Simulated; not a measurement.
Reactions of C$_{2}$H$_{6}$AlNO, SMILES `OC=N[CH2][AlH2]`.

Computed with an electronic-structure code on PBE0-D4/def2-TZVP structures; ΔE is electronic, products minus reactants. CCSD(T)/CBS adds triple-zeta CCSD(T) − MP2 to the extrapolated MP2 energy (def2 sets, frozen cores). This one scheme is used for every species. Double bonds are as drawn, so ΔE can hold a change between cis and trans. For Se outer-core shells are correlated without core-valence functions, which leaves a few kJ/mol of doubt a bond. Scalar relativity is left out up to krypton. Each species was taken in one conformer, which may not be the lowest.

Order these by ΔE at CCSD(T)/CBS, lowest first. (Estimate.)
A. `O/C=N/[CH2][AlH2]` + NH₃ → `[NH2][AlH2]` + `C/N=C/O`
B. `O/C=N/[CH2][AlH2]` + `[CH2]1[NH][AlH]1` → `[AlH2][N]1[CH2][AlH]1` + `C/N=C/O`
C. `O/C=N/[CH2][AlH2]` + CH₃OH → `CO[CH2][AlH2]` + `N=CO`
D. `O/C=N/[CH2][AlH2]` + `C[SiH](O)F` → `C[SiH](F)[O][AlH2]` + `C/N=C/O`
E. `O/C=N/[CH2][AlH2]` + `C[SeH]` → `C[Se][AlH2]` + `C/N=C/O`

D (-1.89 eV), E (-1.47 eV), B (-1.29 eV), A (-1.19 eV), C (+0.20 eV).

Largest T1 diagnostic: 0.015, for `[CH2]1[NH][AlH]1`.

Wall times of runs on species here (4 to 11 atoms): PBE0-D4/def2-TZVP relaxation (13 runs), 2.4 to 79 s each on 2 to 4 threads; PBE0-D4/def2-TZVP vibrational analysis (11 runs), 7.5 s to 3.2 min each on 2 threads. They ran on various AMD EPYC, Arm Neoverse and Intel Xeon processors (where recorded). Some hosts were shared, and the program was a development build.
